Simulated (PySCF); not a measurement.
## How methods differ on the ionisation energy of Sg⁹¹⁺

Sg⁹¹⁺ [Ne] 3s2 3p3 (4S) → Sg⁹²⁺ [Ne] 3s2 3p2 (3P), as a difference of total energies. Calculation: PySCF 2.14, in an even-tempered Gaussian basis (16 s from 38 bohr⁻², ratio 2.5; 13 p from 49 bohr⁻², ratio 2.5; 4 d from 180 bohr⁻², ratio 2.7; 4 f from 280 bohr⁻², ratio 2.7); scalar relativity by spin-free X2C-1e. Correlated levels: outer shells: 1s2 frozen; virtual orbitals above 40 to 60 times the deepest correlated orbital energy dropped. The calculations carry no spin-orbit coupling.

| method | ionisation energy (eV) |
| --- | --- |
| UHF | 14833.8 |
| LDA | 14830.9 |
| PBE | 14833.5 |
| PBE0 | 14834.0 |
| r2SCAN | 14836.5 |
| B2PLYP | 14834.7 |
| M06-L | 14835.0 |
| MP2 (outer shells) | 14834.8 |
| SCS-MP2 (outer shells) | 14834.5 |

Spin-orbit coupling is strong in these open shells (close to jj coupling). The scalar numbers leave it out and a first-order estimate fails, so it can dominate the gap to the real levels.

The ground level that NIST lists for one species does not belong to the high-spin term computed here, so part of any gap is the choice of state.

Breit and QED terms and the two-electron picture change are absent.

For comparison: 14200 ± 300 eV (theoretical estimate listed by NIST; NIST Atomic Spectra Database, ionization energies).
